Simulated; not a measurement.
System: C2H8Si, charge 0, singlet. C2H8Si (SMILES C[SiH2]C).
B3LYP-D3(BJ)/def2-TZVP minimum from the program:
```
Si
H 1 1.4862
H 1 1.4862 2 107.49
C 1 1.8768 2 109.51 3 -118.89
H 4 1.0916 1 111.20 2 58.82
H 4 1.0922 5 107.90 1 -121.83
H 4 1.0922 5 107.90 6 -116.34
C 1 1.8768 2 109.51 3 118.89
H 8 1.0916 1 111.20 2 -58.82
H 8 1.0922 9 107.90 1 -121.83
H 8 1.0922 9 107.90 10 -116.34
```
Charge 0, spin multiplicity 1.

Atomisation energy term by term, kcal/mol (programs: the program). Open shells are spin-unrestricted; no spin-orbit coupling. Correlated methods leave the cores frozen. Rows without X2C or -DK are non-relativistic. CBS(X,Y): correlation extrapolated as X^-3, Hartree-Fock from the larger set (Q,5: extrapolated as (X+1)exp(-9√X)). A bracket is a step between two methods taken in the basis named. '+ core + X2C': CCSD(T) terms for core correlation (cc-pwCVTZ, 1s frozen past Ne) and scalar relativity (cc-pVTZ-DK). For partners of very few electrons the exact lower level stands in for a higher one.

```json
[
 {"term": "Hartree-Fock", "basis": "CBS(cc-pV(Q+d)Z,cc-pV(5+d)Z)", "kcal/mol": "723.12"},
 {"term": "CCSD correlation", "basis": "CBS(cc-pV(Q+d)Z,cc-pV(5+d)Z)", "kcal/mol": "200.10"},
 {"term": "(T)", "basis": "CBS(cc-pV(Q+d)Z,cc-pV(5+d)Z)", "kcal/mol": "8.75"},
 {"term": "CCSDT(Q) - CCSD(T)", "basis": "cc-pV(D+d)Z", "kcal/mol": "0.36"},
 {"term": "core correlation", "basis": "cc-pwCVTZ", "kcal/mol": "2.29"},
 {"term": "scalar relativity", "basis": "X2C, cc-pVTZ-DK", "kcal/mol": "-1.06"},
 {"term": "minus zero-point energy", "basis": "B3LYP-D3(BJ)/def2-TZVP, harmonic", "kcal/mol": "-56.43"},
 {"term": "sum: D0", "basis": "", "kcal/mol": "877.1"}
]
```
